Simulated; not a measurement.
Lr I, configuration [Rn] 5f14 7s2 7p(up 0.75, down 0.25) (fractional occupations, a model configuration). All-electron calculation, scalar-relativistic Kohn-Sham, LDA (Slater exchange, Perdew-Wang correlation), spin-polarised, spherical densities, finite nucleus; Fermi nuclear charge, rms radius 5.95 fm (estimated from 0.836 A^(1/3) + 0.57 fm). Program: a radial shooting solver on a logarithmic mesh with Libxc functionals.

X-ray form factor f0, the Fourier transform of the density (f0(0) = 103):

sin(theta)/lambda (1/angstrom)  f0 (electrons)
0.05                                   101.296
0.1                                     97.527
0.15                                    93.112
0.2                                     88.429
0.25                                    83.626
0.3                                     78.866
0.4                                     70.038
0.5                                     62.576
0.6                                     56.452
0.8                                     47.169
1                                       40.459
1.25                                    34.179
1.5                                     29.173
2                                       21.374

Time and hardware: the run behind this took 0.49 s of wall time on one thread (processor not recorded).
